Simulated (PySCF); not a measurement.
PySCF 2.14 output of an unrestricted LDA calculation on a single atom or ion in cc-pVDZ-X2C, with scalar relativity by spin-free X2C-1e:

```
SCF conv_tol = 1e-09
number electrons alpha = 46  beta = 43
    P. A. M. Dirac.,  Math. Proc. Cambridge Philos. Soc. 26, 376 (1930)
    F. Bloch.,  Z. Phys. 57, 545 (1929)
    S. H. Vosko, L. Wilk, and M. Nusair.,  Can. J. Phys. 58, 1200 (1980)
cycle= 1 E= -27966.1676536988  delta_E= -0.0138  |g|= 0.0486  |ddm|= 0.331
cycle= 2 E= -27966.1677869196  delta_E= -0.000133  |g|= 0.0129  |ddm|= 0.0343
cycle= 3 E= -27966.1677985685  delta_E= -1.16e-05  |g|= 0.00344  |ddm|= 0.0147
cycle= 4 E= -27966.1678010124  delta_E= -2.44e-06  |g|= 0.000159  |ddm|= 0.00678
cycle= 5 E= -27966.1678010203  delta_E= -7.89e-09  |g|= 2e-05  |ddm|= 0.000353
cycle= 6 E= -27966.1678010204  delta_E= -1.09e-10  |g|= 2.62e-06  |ddm|= 3.45e-05
converged SCF energy = -27966.1678010204  <S^2> = 3.7505726  2S+1 = 4.0002863
```

The run itself started from symmetry-adapted Hartree-Fock orbitals and held the occupation by maximum overlap, on a logarithmic radial grid, so the iterations belong to that start.

Q: Which element, charge and spin multiplicity is this?

A: U³⁺ (uranium, charge +3), multiplicity 4; the state was [Rn] 5f3, one real determinant.

⟨L²⟩ = 34.00 against 42 for a pure I term, so this real determinant mixes terms. Spin-orbit coupling, absent here, splits the open shell strongly.
